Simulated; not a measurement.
The numbers below are computed, except where a source is named.
Effect of the nuclear size on neutral radon, [Rn]. Code: a radial shooting solver on a logarithmic mesh with Libxc functionals. Model: Dirac Kohn-Sham, BLYP, spin-unpolarised, spherical densities, finite nucleus; Fermi nuclear charge, rms radius 5.6915 fm. The rms radius is varied about that value; shifts are against it.

rms radius (fm)  total energy shift (eV)  density at nucleus (e/bohr^3)  1s1/2 shift (meV)  2s1/2 shift (meV)  5s1/2 shift (meV)  5p1/2 shift (meV)  6s1/2 shift (meV)  6p1/2 shift (meV)  6p3/2 shift (meV)
4.9402                             -49.9                      4.028e+06             -19700              -3110              -42.3             -0.238              -6.42              0.145              0.432
5.5208                             -11.7                      3.817e+06              -4600               -727              -9.89             -0.057              -1.50              0.034              0.101
5.6915                                 0                      3.761e+06              0.000              0.000              0.000              0.000              0.000              0.000              0.000
5.8736                              12.6                      3.704e+06               4980                788               10.7              0.062               1.62             -0.036             -0.109
6.5566                              61.9                      3.511e+06              24400               3860               52.4              0.312               7.95             -0.178             -0.535

Slopes of the eigenvalues against <r^2> in GHz/fm^2, as finite differences over the two radii next to the reference (eigenvalue slopes, not the field-shift constants of lines): 1s1/2 576000, 2s1/2 91200, 5s1/2 1240, 5p1/2 7.16, 6s1/2 188, 6p1/2 -4.23, 6p3/2 -12.6.

Time and hardware: 5 timed runs behind this took 0.24 to 0.26 s of wall time each (median 0.25 s), on one thread (processor not recorded).
